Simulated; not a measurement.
A CCSD(T) single point on CH5FOSi2, SMILES `F[SiH]1C[SiH2]O1`.

```yaml
crystal:
  periodic: [false, false, false]
  atoms:
    - {symbol: F, position_ang: [-2.497236, 0.085202, 0.066512]}
    - {symbol: Si, position_ang: [-1.034436, 0.608306, 0.409772]}
    - {symbol: C, position_ang: [0.212894, 0.316387, -0.955248]}
    - {symbol: Si, position_ang: [0.960902, -0.848920, 0.325904]}
    - {symbol: O, position_ang: [-0.244081, -0.435118, 1.425295]}
    - {symbol: H, position_ang: [-1.196316, 1.957911, 0.987034]}
    - {symbol: H, position_ang: [-0.183176, -0.143601, -1.860741]}
    - {symbol: H, position_ang: [0.828831, 1.175798, -1.222486]}
    - {symbol: H, position_ang: [2.304116, -0.471980, 0.829625]}
    - {symbol: H, position_ang: [0.931604, -2.295085, -0.002767]}
basis:
  gaussian: {orbitals: def2-TZVPP}
correlation: {method: ccsd_t}
```

```sh
$ dft run in.yaml --threads 4 --pin off --events-out ev --progress --plain --max-ram 10444MiB
```

Log, shortened:

```
Functional definition: HF
1456 factors; integrals over basis functions are off by at most 1.1e-3 eV
mean field evaluation 1: about -21579.6740 eV, gradient 4.8e1 eV
mean field evaluation 2: about -21580.0027 eV, gradient 4.9e1 eV
mean field evaluation 4: about -21584.7479 eV, gradient 4.3e0 eV
mean field evaluation 8: about -21584.8257 eV, gradient 3.1e-1 eV
mean field evaluation 16: about -21584.8262 eV, gradient 1.2e-6 eV
mean field -21584.82615345 eV, -793.2277304187 hartree, gradient 1.2e-6 eV, S^2 0.000000; 0 other end points of the search recorded, 0 dependent functions left out
13 core orbitals not correlated: weight in the atoms' cores, before any rotation towards them, 1.000 or more for the frozen orbitals, at most 0.000 for the correlated occupied ones
reference -21584.82615345 eV, -793.2277304187 hartree; 15, 15 occupied and 219, 219 virtual orbitals, 1456 factors
second order -24.17656158 eV of doubles, -0.00000000 eV of singles
cycle   1  -24.39399767 eV  change   -2.2e-1 eV  update   1.1e-1
cycle   2  -24.96322217 eV  change   -5.7e-1 eV  update   3.1e-2
cycle   3  -25.09841342 eV  change   -1.4e-1 eV  update   1.6e-2
cycle   4  -25.08352130 eV  change    1.5e-2 eV  update   3.3e-3
cycle   5  -25.08207119 eV  change    1.5e-3 eV  update   1.5e-3
cycle   6  -25.08281128 eV  change   -7.4e-4 eV  update   4.3e-4
cycle   7  -25.08261797 eV  change    1.9e-4 eV  update   1.7e-4
cycle   8  -25.08254772 eV  change    7.0e-5 eV  update   5.2e-5
cycle   9  -25.08257033 eV  change   -2.3e-5 eV  update   1.9e-5
perturbative correction -0.90190501 eV, -0.0331443978 hartree
Total energy: -21610.81062879 eV, -794.1826422744 hartree
```

Run time 92 s (4 threads of an Arm Neoverse V2 on a shared host); peak host memory 5 GiB.

Correlation energy per correlated electron: -0.866 eV. T1 diagnostic: 0.0122.
